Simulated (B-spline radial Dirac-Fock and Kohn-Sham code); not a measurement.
Magnetic form factor of the 3d shell of Es⁷⁴⁺

System: the Es⁷⁴⁺ ion in the configuration [Ar] 3d7.

Input of the calculation (task.json; shells as n, l, electrons):

```json
{"items": [{
  "Z": 99,
  "q": 74,
  "cfg": [[1, 0, 2], [2, 0, 2], [2, 1, 6], [3, 0, 2], [3, 1, 6], [3, 2, 7]],
  "A": 252,
  "rrms": 5.8505,
  "do": ["scatter"],
  "s": [0.0, 0.04, 0.05, 0.06, 0.08, 0.1, 0.13, 0.17, 0.22, 0.28, 0.36, 0.46, 0.59, 0.75, 0.97, 1.24, 1.58, 2.03, 2.6, 3.32, 4.26, 5.45, 6.98],
  "pz": [0, 0.1, 0.2, 0.3, 0.4, 0.5, 0.6, 0.8, 1.0, 1.2, 1.4, 1.6, 1.8, 2.0, 2.5, 3.0, 4.0, 5.0, 7.0, 10.0, 15.0, 20.0, 30.0, 40.0, 60.0, 100.0],
  "hv_scatter": [1000, 2000, 5000, 20000, 50000, 200000, 500000, 1000000]
}]}
```

Run with: `python xray_run.py task.json out`

These are calculated numbers from a radial B-spline solver; the model is Dirac-Fock orbitals of the configuration average with a finite nucleus. ⟨j_K⟩ is the integral of the 3d radial density with the spherical Bessel function j_K(4πsr), s = sin θ/λ.

```tsv
s (Å⁻¹)	⟨j0⟩	⟨j2⟩	⟨j4⟩
0	1.0000	0.0000	0.0000
0.04	0.9998	0.0001	0.0000
0.05	0.9997	0.0001	0.0000
0.06	0.9996	0.0002	0.0000
0.08	0.9992	0.0003	0.0000
0.1	0.9988	0.0005	0.0000
0.13	0.9979	0.0008	0.0000
0.17	0.9965	0.0014	0.0000
0.22	0.9941	0.0024	0.0000
0.28	0.9904	0.0038	0.0000
0.36	0.9842	0.0063	0.0000
0.46	0.9744	0.0102	0.0000
0.59	0.9582	0.0166	0.0001
0.75	0.9333	0.0263	0.0003
0.97	0.8910	0.0425	0.0008
1.24	0.8282	0.0660	0.0020
1.58	0.7363	0.0986	0.0049
```

Radial moments of the shell: ⟨r²⟩ = 0.01664, ⟨r⁴⟩ = 0.0004657, ⟨r⁶⟩ = 1.967e-05 in powers of bohr.
